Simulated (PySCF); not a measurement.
Molfile (atoms numbered from 1):
```
C6H4ClF
     RDKit          3D

 12 12  0  0  0  0  0  0  0  0999 V2000
    0.9127   -2.3468    0.1188 F   0  0  0  0  0  0  0  0  0  0  0  0
    0.2997   -1.1778    0.0040 C   0  0  0  0  0  0  0  0  0  0  0  0
   -1.0868   -1.1298   -0.0553 C   0  0  0  0  0  0  0  0  0  0  0  0
   -1.7287    0.1009   -0.1734 C   0  0  0  0  0  0  0  0  0  0  0  0
   -0.9816    1.2763   -0.2322 C   0  0  0  0  0  0  0  0  0  0  0  0
    0.4090    1.2243   -0.1733 C   0  0  0  0  0  0  0  0  0  0  0  0
    1.0561   -0.0044   -0.0549 C   0  0  0  0  0  0  0  0  0  0  0  0
    2.7752   -0.1021    0.0214 Cl  0  0  0  0  0  0  0  0  0  0  0  0
   -1.6429   -2.0682   -0.0071 H   0  0  0  0  0  0  0  0  0  0  0  0
   -2.8192    0.1383   -0.2195 H   0  0  0  0  0  0  0  0  0  0  0  0
   -1.4811    2.2430   -0.3240 H   0  0  0  0  0  0  0  0  0  0  0  0
    1.0120    2.1330   -0.2173 H   0  0  0  0  0  0  0  0  0  0  0  0
  1  2  1  0
  2  3  2  0
  3  4  1  0
  4  5  2  0
  5  6  1  0
  6  7  2  0
  7  8  1  0
  7  2  1  0
  3  9  1  0
  4 10  1  0
  5 11  1  0
  6 12  1  0
M  END
```

All values are calculated (PySCF 2.14): GIAO PBE0/pcSseg-1 shieldings, PBE0-D3(BJ)/def2-SVP geometry. One conformer, no solvent, relativity neglected.

Shifts are taken against calculated references (same method and geometry level): TMS for 13C and 1H; 19F against CFCl3; HCl for 35Cl.

| atoms | nucleus | count | δ (ppm) |
| --- | --- | --- | --- |
| C4 | 13C | 1 | 133.0 |
| H10 | 1H | 1 | 7.30 |
| C2 | 13C | 1 | ? |
| Cl8 | 35Cl | 1 | 183 |
| C7 | 13C | 1 | ? |
| F1 | 19F | 1 | ? |
| C3 | 13C | 1 | 121.6 |
| C5 | 13C | 1 | 129.0 |
| H9 | 1H | 1 | ? |
| C6 | 13C | 1 | 136.9 |
| H12 | 1H | 1 | 7.51 |
| H11 | 1H | 1 | 7.18 |

Problem. Estimate the values marked ?.

Solution. 
- C2: 166.1 ppm, aromatic carbon bearing fluorine; the electronegative substituent deshields the carbon that carries it
- C7: 132.0 ppm, aromatic carbon bearing chlorine
- H9: 7.21 ppm, hydrogen on an aromatic CH; it sits in the deshielding region of the aromatic ring current
- F1: -112.4 ppm, aryl fluorine

Carbons that carry Cl, above all several Cl atoms, come out too deshielded, partly because spin–orbit coupling is missing. Shifts are as computed. Against solution values, carbons near 30 ppm lie about +2 ppm off and those near 130 ppm about +5 ppm; carbons on Cl a further +5 ppm. Of 1211 compounds with measured shifts, 218 miss one by over three times the rms of a fit or turn the order of signals round; such compounds aren't used in these exercises. Unscaled 19F shifts against computed CFCl3 carry errors that often reach 10 to 50 ppm.

Time and hardware: the PBE0/pcSseg-1 NMR shielding run behind this (12 atoms in its input) took 15 s on one thread (processor not recorded).
